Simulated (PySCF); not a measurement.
HLiO, triplet, at a GFN2-xTB geometry (such geometries of metal compounds can be far from the true shape) (a higher spin typed on purpose: for a closed-shell molecule this is an excited state).

PySCF was given this input:
```python
from pyscf import gto, scf, dft, solvent

mol = gto.M(
    atom='''
Li   -0.000000   -0.000000   -1.628203
O     0.000000    0.000000    0.435993
H     0.000000    0.000000    1.396669
''',
    basis='6-31g*',
    charge=0,
    spin=2,
    verbose=4,
)

mf = dft.UKS(mol)
mf.xc = 'pbe0'
mf = mf.PCM()
mf.with_solvent.method = 'IEF-PCM'
mf.with_solvent.eps = 46.826
mf.kernel()
```

Q: Estimate the <S^2> that PBE0/6-31G*, IEF-PCM(dimethylsulfoxide) (PySCF) returns for this input.

A: 2.002

Q: Predict the nuclear repulsion energy from PBE0/6-31G*, IEF-PCM(dimethylsulfoxide).

A: 11.0842 Eh

Q: What number of basis functions does PBE0/6-31G*, IEF-PCM(dimethylsulfoxide) give?

A: 30

Q: What is the computed Mulliken (on the basis functions themselves) charges in atom order (PBE0/6-31G*, IEF-PCM(dimethylsulfoxide))?

A: Li1 -0.09, O2 -0.41, H3 0.51

These values belong to the state on which the SCF converged, which isn't shown to be the lowest.
